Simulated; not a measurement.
Species: Mo3+. Configuration: [Ar] 3d10 4s2 4p4 4d3 5p2 (not the ground configuration). Method: Dirac Kohn-Sham, LDA (Slater exchange, Perdew-Wang correlation), spin-unpolarised, spherical densities, finite nucleus; open shells fill j = l - 1/2 first; Fermi nuclear charge, rms radius 4.4091 fm; computed with a radial shooting solver on a logarithmic mesh with Libxc functionals.

Radial electron density D(r) = 4 pi r^2 rho(r):

r (bohr)  D(r) (e/bohr)
0.004253          9.965
0.004912          12.40
0.005672          15.31
0.006499          18.51
0.007505          22.38
0.008668          26.71
0.00993           31.14
0.01147           36.05
0.01324           40.94
0.01517           45.25
0.01752           49.13
0.02024           51.94
0.02319           53.32
0.02678           53.27
0.03093           51.80
0.03543           49.52
0.04092           46.98
0.04726           45.34
0.05414           45.55
0.06253           48.20
0.07221           53.11
0.08273           58.70
0.09555           63.66
0.1103            65.49
0.1274            62.91
0.146             56.86
0.1686            48.92
0.1947            42.78
0.2231            40.98
0.2577            43.46
0.2976            47.76
0.3409            49.79
0.3937            46.89
0.4547            38.75
0.5209            28.74
0.6016            19.27
0.6948            13.35
0.796             11.08
0.9193            10.54
1.062             9.976
1.216             8.564
1.405             6.378
1.622             4.253
1.859             2.814
2.147             1.948
2.479             1.483
2.863             1.126
3.28             0.7778
3.788            0.4347
4.375            0.1902
5.012           0.06719
5.788           0.01636
6.685          0.002786
7.659         0.0003618

D(r) has 3 maxima, at r = 0.0247, 0.109, 0.341 bohr, and minima at 0.0500, 0.220 bohr, inside which lie 2.06, 11.10 electrons.

Timing: the calculation behind this took 0.16 s on one thread of Arm Neoverse N1. The host was shared with other jobs, which can slow a run.
